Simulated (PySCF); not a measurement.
The aim was a calculation of H7Si3, charge +1, singlet, at a GFN2-xTB geometry (a state made from the parent by changing its charge) with CASSCF(2,4)/6-31G* (PySCF).

Here is a job for PySCF.
```python
from pyscf import gto, scf, mcscf
import numpy

mol = gto.Mole()
mol.atom = '''
    Si    1.989652    0.486910   -0.284262
    Si    0.026378   -0.829056   -0.198338
    Si   -1.953330    0.310562    0.471202
    H     3.426378    0.234465   -0.095968
    H     2.006874    1.918073   -0.611303
    H     0.075318   -1.358542   -1.575963
    H     0.507266   -1.933027    0.656961
    H    -3.044697   -0.656169    0.461430
    H    -2.160630    1.397302   -0.484503
    H    -1.688316    0.840077    1.808915
'''
mol.basis = '6-31g*'
mol.charge = 1
mol.spin = 0
mol.verbose = 4
mol.build()

mf = scf.RHF(mol)
mf.kernel()
mc = mcscf.CASSCF(mf, 4, 3)
mc.fix_spin_(ss=0.0)
mc.kernel()
occ = numpy.linalg.eigvalsh(mc.fcisolver.make_rdm1(mc.ci, mc.ncas, mc.nelecas))[::-1]
ss = mc.fcisolver.spin_square(mc.ci, mc.ncas, mc.nelecas)[0]
print('natural occupations', occ.round(4), ' <S^2>', round(ss, 4))
```

What the program printed (banner, timings and long lists left out):

```
initial guess = minao
damping factor = 0
level_shift factor = 0
DIIS = <class 'pyscf.scf.diis.CDIIS'>
diis_start_cycle = 1
diis_space = 8
diis_damp = 0
SCF conv_tol = 1e-09
SCF conv_tol_grad = None
SCF max_cycles = 50
direct_scf = True
direct_scf_tol = 1e-13
Set gradient conv threshold to 3.16228e-05
Initial guess from minao.
init E= -870.319662894167
  HOMO = -0.297277760598652  LUMO = -0.0816777483383402  gap/eV = 5.86678
cycle= 1 E= -870.43027954709  delta_E= -0.111  |g|= 0.369  |ddm|=  2.4
  HOMO = -0.613400265580326  LUMO = -0.268703771234626  gap/eV = 9.37967
cycle= 2 E= -870.50363650492  delta_E= -0.0734  |g|= 0.0862  |ddm|= 0.713
  HOMO = -0.574149017784325  LUMO = -0.205647895199053  gap/eV = 10.02743
cycle= 3 E= -870.508253537931  delta_E= -0.00462  |g|= 0.0259  |ddm|= 0.161
  HOMO = -0.581272216630389  LUMO = -0.207663187006789  gap/eV = 10.16642
cycle= 4 E= -870.508790045866  delta_E= -0.000537  |g|= 0.00478  |ddm|= 0.0665
  HOMO = -0.581720376790579  LUMO = -0.208604429831817  gap/eV = 10.15300
cycle= 5 E= -870.508815200562  delta_E= -2.52e-05  |g|= 0.00124  |ddm|= 0.0145
  HOMO = -0.582077332329722  LUMO = -0.208503380401116  gap/eV = 10.16547
cycle= 6 E= -870.508817199117  delta_E= -2e-06  |g|= 0.000325  |ddm|= 0.00429
  HOMO = -0.582038675885834  LUMO = -0.208465076088963  gap/eV = 10.16546
cycle= 7 E= -870.508817359013  delta_E= -1.6e-07  |g|= 7.62e-05  |ddm|= 0.00134
  HOMO = -0.582051438526718  LUMO = -0.208449895391827  gap/eV = 10.16622
cycle= 8 E= -870.50881736814  delta_E= -9.13e-09  |g|= 2.38e-05  |ddm|= 0.00029
  HOMO = -0.582048847539453  LUMO = -0.208451505207154  gap/eV = 10.16610
cycle= 9 E= -870.50881736921  delta_E= -1.07e-09  |g|= 7.52e-06  |ddm|= 9.07e-05
  HOMO = -0.582049764243032  LUMO = -0.20845123514388  gap/eV = 10.16613
cycle= 10 E= -870.508817369322  delta_E= -1.12e-10  |g|= 2.52e-06  |ddm|= 2.77e-05
  HOMO = -0.582049349387141  LUMO = -0.208451224950312  gap/eV = 10.16612
Extra cycle  E= -870.508817369333  delta_E= -1.18e-11  |g|= 1.4e-06  |ddm|= 5.65e-06
converged SCF energy = -870.508817369333
Traceback (most recent call last):
  File "input.py", line 27, in <module>
  File "site-packages/pyscf/mcscf/mc1step.py", line 870, in kernel
  File "site-packages/pyscf/mcscf/casci.py", line 875, in check_sanity
  File "site-packages/pyscf/mcscf/casci.py", line 825, in ncore
AssertionError
```

Q: What went wrong, and how is it mended?

A: The active electrons leave an odd number for the core. The run stops with an error: `AssertionError`. Mend: 2 active electrons.
```diff
 mf.kernel()
-mc = mcscf.CASSCF(mf, 4, 3)
+mc = mcscf.CASSCF(mf, 4, 2)
 mc.fix_spin_(ss=0.0)
```
The mended run converges to -870.52819 Eh.
